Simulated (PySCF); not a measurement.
Al(Cl)2(Me)(NH3) (CH6AlCl2N), SMILES N.[Al]([Cl])([CH3])[Cl] (of its parts, which are bonded in the computed structure), neutral, multiplicity 1.

Geometry optimised at PBE0-D3(BJ)/def2-SVP. The structure was generated by enumeration; whether it is a known compound was not checked.

Two levels are set side by side: TDDFT-PBE/def2-SVPD (PySCF) and TDDFT-PBE0/def2-SVPD (PySCF). Vertical, same geometry. The lowest singlet is HOMO→LUMO 100 % with PBE and HOMO→LUMO 99 % with the other functional; states are paired by order. Differences are taken from unrounded values.

```json
[
 {"quantity": "lowest singlet excitation (eV)", "TDDFT-PBE0": "6.39", "TDDFT-PBE": "5.38", "TDDFT-PBE minus TDDFT-PBE0": "-1.00"},
 {"quantity": "lowest triplet excitation (TDA) (eV)", "TDDFT-PBE0": "6.25", "TDDFT-PBE": "5.29", "TDDFT-PBE minus TDDFT-PBE0": "-0.96"},
 {"quantity": "first bright state (f over 0.05) (eV)", "TDDFT-PBE0": "6.39", "TDDFT-PBE": "6.10", "TDDFT-PBE minus TDDFT-PBE0": "-0.29"},
 {"quantity": "its oscillator strength", "TDDFT-PBE0": "0.06", "TDDFT-PBE": "0.07", "TDDFT-PBE minus TDDFT-PBE0": "0.01"}
]
```

A lower first singlet is the usual sign of a functional without exact exchange. Differences between two approximate levels are no errors against the true value.

Rough cost on one machine, each run with all the roots and properties that it gave: TDDFT-PBE0 against TDDFT-PBE about 5 times.
